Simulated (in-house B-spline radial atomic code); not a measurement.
Solving the quasi-particle equation for 5f of Lr³⁺

Configuration [Rn] 5f14, start PBE; correlation leaves out the 3 deepest shells. Computed with an all-electron radial atomic-structure program (B-spline basis): all electrons, scalar-relativistic (spin-free one-electron X2C), finite nucleus, each spin shell either full or empty, empty states to l = 9 with an (l + 1/2)⁻⁴ tail; G0W0 by contour deformation at full frequency.

At the mean-field level ε = -37.295 eV the matrix elements are Σx = -59.464 eV, v_xc = -49.364 eV and Σc(ε) = 0.856 eV, and the slope of the correlation self-energy is dΣc/dω = -0.0791. The quasi-particle energy solves E = ε + Σx − v_xc + Σc(E).

What does the linearised equation give?

Z = 1/(1 − dΣc/dω) = 1/1.0791 = 0.9267. The first-order shift is Σx − v_xc + Σc(ε) = -59.464 − (-49.364) + (0.856) = -9.244 eV, so E ≈ ε + Z × shift = -37.295 + 0.9267 × (-9.244) = -45.861 eV.

How does that compare with the full solution and with static screening?

Solving the equation at full frequency dependence gives E = -45.779 eV, where Σc = 1.616 eV and the weight is 0.907; the linearised value is off by 82 meV. Leaving Z out would give -46.539 eV. Static COHSEX puts -4.005 eV in place of Σc and gives -51.400 eV, 5.62 eV deeper.

The calculation behind this took 9.2 s (wall time) on one thread of Arm Neoverse N1. The host was shared with other jobs.
